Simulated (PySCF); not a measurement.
F2H, charge -1, multiplicity 1. Atoms are numbered in the order given.

```xyz
3

F      0.0000     0.0000    -1.1602
H      0.0000     0.0000     0.0000
F      0.0000     0.0000     1.1602
```
Charge -1, spin multiplicity 1.

Coordinates come from a PBE-D3(BJ)/def2-TZVPD optimisation.

These are PySCF with PBE/def2-TZVPD values and carry that method's errors.

ESP charges are fitted to the potential on shells at 1.4 to 2.0 van der Waals radii. Atomic charges (e):

```
atom  meta-Löwdin    IAO  ESP fit
----  -----------  -----  -------
F1          -0.69  -0.70    -0.72
H2           0.38   0.39     0.43
F3          -0.69  -0.70    -0.72
```
